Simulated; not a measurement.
Q: These are the eigenvalues of the occupied orbitals of an atom or ion with whole-number occupations (hartree). All-electron calculation, Dirac Kohn-Sham, PBEsol, spin-unpolarised, spherical densities, point nucleus. Program: a radial shooting solver on a logarithmic mesh with Libxc functionals.

orbital  eigenvalue
1s1/2     -3421.173
2s1/2     -617.2379
2p1/2     -593.2716
2p3/2     -503.0252
3s1/2     -150.0974
3p1/2     -139.2714
3p3/2     -118.9968
3d3/2     -101.3424
3d5/2     -97.06123
4s1/2     -35.22022
4p1/2     -30.49605
4p3/2     -25.46234
4d3/2     -17.80047
4d5/2     -16.86146
4f5/2      -6.89308
5s1/2      -6.72429
4f7/2      -6.67336
5p1/2      -5.05982
5p3/2      -4.05765
5d3/2      -1.71028
5d5/2      -1.58175
6p1/2      -0.60843
6p3/2      -0.49577

Which element is it, and in what charge state? The configuration may be excited. Open shells, if any, fill j = l - 1/2 first.

A: Z = 84, polonium, charge +1: Po+ in [Xe] 4f14 5d10 6p5. The list shows which subshells hold electrons but not how many an open one holds; the 1s level, -3421.2 hartree, gives Z - s = 82.7 by -(Z - s)^2/2, which with screening and relativity narrows Z to a few neighbours, and the depths of the outer levels then fix element, charge and occupations together.

Cost: the run behind this took 0.2 s on one thread (processor not recorded).
